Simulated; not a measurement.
Harmonic frequencies (cm⁻¹) at PBE0-D4/def2-TZVP from the program: 82, 163, 192, 262, 308, 484, 521, 552, 635, 649, 693, 744, 865, 1011, 1053, 1394, 1932, 2436, 3111, 3194, 3967.

Each molecule was computed in one conformer, which needn't be the lowest.

Question: Which molecule is it?
A. `O=C1CC1`
B. `B[Se]C=C`
C. `[CH3][Al]([OH])[SeH]`
D. `[OH][AlH][CH2][SeH]`

Answer: D.

Wall times of runs on species here: PBE0-D4/def2-TZVP vibrational analysis (4 runs), 39 s to 2.9 min each. They ran on 2 to 4 threads of Arm Neoverse V2 (where recorded). Some shared hosts; development build.
